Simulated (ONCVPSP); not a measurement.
Varying the ONCV potential for radium (Ra)

Base potential:

ONCVPSP 4.0.1 input, shortened (lines: element, Z, core and valence counts, functional; n l f; lmax; l rc ep ncon nbas qcut; lloc lpopt rc5 dvloc0; l nproj debl; icmod fcfact rcfact), PBE, scalar-relativistic:

```
  Ra 88.00   14    3        4      upf
    1    0    2.00
    2    0    2.00
    2    1    6.00
    3    0    2.00
    3    1    6.00
    3    2   10.00
    4    0    2.00
    4    1    6.00
    4    2   10.00
    4    3   14.00
    5    0    2.00
    5    1    6.00
    5    2   10.00
    6    0    2.00
    6    1    6.00
    7    0    1.00
    7    1    1.00
    2
    0    4.00    0.00    4    7    1.40
    1    3.10    0.00    5   10    5.40
    2    3.30    0.05    4    7    2.70
    4    4    1.95    6.00
    0    2    3.40
    1    2    0.50
    2    1    1.90
    0    0.00    0.00
```

All-electron outer shells of the reference configuration (PBE, scalar-relativistic, ld1.x):

```csv
shell,level (eV),outermost node (bohr),outermost maximum (bohr)
6s,-36.36,0.86,1.53
6p,-17.92,0.98,1.84
7s,-4.02,1.99,4.00
7p,-1.61,2.54,5.67
```

Cutoffs, loose and tight: the cutoffs (Ha) at which the residual kinetic energy of the hardest occupied pseudo-wave falls to 1 and 0.1 mHa per electron. They do not see the model core or the augmentation charge, which bear on the density cutoff. Test errors are all-electron minus pseudo excitation energies from the reference, over the configurations 6p6 7s2 7p0; 6p6 7s1 7p0; 6p6 7s0 7p0; 6p6 6d0.5 7s1.5 7p0. A dash means not determined; rows that change the core or the reference have their own tests.

```tsv
change	outcome	cutoff, loose	cutoff, tight	bound ghosts	GHOST(+) flags above zero	largest test error (meV)
base	generated	8.3 Ha	10 Ha	none	s	+18
functional LDA (Perdew-Zunger)	generated	8.2 Ha	10 Ha	none	s	+6.1
local potential polynomial inside 2.65 bohr (lpopt 5, dvloc0 4 Ha)	generated	8.3 Ha	10 Ha	none	s	+18
all radii scaled by about 0.92 (s 3.66, p 2.84, d 3.02 bohr); local potential polynomial inside 1.78 bohr (lpopt 4, dvloc0 6 Ha)	generated	9.0 Ha	11 Ha	none	s	+18
core correction Teter function, fcfact 4.25, rcfact 1.4	generated	8.3 Ha	10 Ha	none	s	+6.5
reference 6p6 7s1.5; waves 6p: rc 3.10 bohr, ncon 5, nbas 10, qcut 5.4 1/bohr, 2 projectors, debl 0.5 Ha; d scattering state at 0.05 Ha: rc 3.10 bohr, ncon 4, nbas 7, qcut 2.9 1/bohr, 1 projector	generated, projector energies reset by the program	8.2 Ha	10 Ha	none	s	+23
```

**Question.** What comes out with this change to the base: p: rc 3.26?

**Answer.** outcome: generated; cutoff, loose: 7.8 Ha; cutoff, tight: 9.8 Ha; bound ghosts: none; GHOST(+) flags above zero: s; largest test error (meV): +18.

Run times: 7 timed runs behind this took 3.8 to 4.3 s of wall time each (median 4.1 s), on one thread (processor not recorded).
